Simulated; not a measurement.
Harmonic frequencies (cm⁻¹) at PBE0-D4/def2-TZVP from the program: 78, 132, 202, 250, 436, 509, 585, 650, 661, 686, 719, 745, 750, 889, 910, 927, 960, 1000, 1003, 1027, 1040, 1081, 1201, 1238, 1416, 1426, 1436, 2270, 2571, 2650, 3095, 3133, 3146, 3169, 3212, 3233.

Each molecule was computed in one conformer, which needn't be the lowest.

(1) Which molecule is it?
A. `BC(=C)C[SiH3]`
B. `BC[SiH]1CC1`
C. `C/C=[C](\N)[AlH2]`
D. `BC(=C)[SiH2]C`

## Answers

(1) B.

Wall-clock times of runs on species here: PBE0-D4/def2-TZVP vibrational analysis (4 runs), 3.2 to 5.9 min each. They ran on 4 threads of Intel Xeon 6975P-C or virtual AMD Turin (where recorded). Some shared hosts; development build.
